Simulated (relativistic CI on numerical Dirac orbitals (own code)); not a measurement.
# Sensitivity of the levels of Sg⁴⁵⁺ to α and to the nuclear radius

Method of calculation: Dirac-Coulomb-Breit CI, KLI orbitals optimised for each configuration, derivatives by finite differences, unscaled Slater integrals, QED left out (own radial code, finite nucleus).

Configurations in the expansion (outside the closed core [Kr] 4d10): 4f¹⁴5s, 4f¹⁴5p, 4f¹⁴5d, 4f¹³5s², 4f¹⁴5f, 4f¹²5s5p², 4f¹³5s5p, 4f¹³5p². Levels of other configurations are missing.

With x = (α/α₀)² − 1 an excitation energy changes as ω = ω₀ + qx; K = 2q/ω₀ is the relative enhancement. Terms are leading LS components, so labels can repeat. The field-shift factor is F = δν/δ⟨r²⟩ for the transition from the lowest level.

Lowest level 4f¹⁴5s ²S1/2.

```tsv
Level	ω₀ (cm⁻¹)	q (cm⁻¹)	F (GHz/fm²)
4f¹⁴5p ²P°1/2	817903	233100	-14700
4f¹⁴5p ²P°3/2	2367254	2.734e+06	-17900
4f¹³5s² ²F°7/2	2634975	-3.582e+06	18500
4f¹³5s² ²F°5/2	2854658	-3.381e+06	18500
4f¹³5s5p ⁴D7/2	3363330	-3.371e+06	3820
4f¹³5s5p ²G9/2	3422488	-3.355e+06	3780
4f¹³5s5p ²G7/2	3423593	-3.348e+06	3750
4f¹³5s5p ²D5/2	3427994	-3.351e+06	3750
4f¹³5s5p ⁴G5/2	3585125	-3.17e+06	3880
4f¹⁴5d ²D3/2	3588261	2.351e+06	-17200
4f¹³5s5p ²G7/2	3644167	-3.154e+06	3810
4f¹³5s5p ²D5/2	3647990	-3.141e+06	3800
4f¹³5s5p ⁴F3/2	3654402	-2.679e+06	3170
```

At this charge energies of transitions that change n are usually good to better than 1 %, and those within a shell (Δn = 0) to a few per cent.

Problem. Which transition from the lowest level has the largest |K|?

Solution. 4f¹³5s² ²F°7/2 at 2634975 cm⁻¹, K = -2.72.
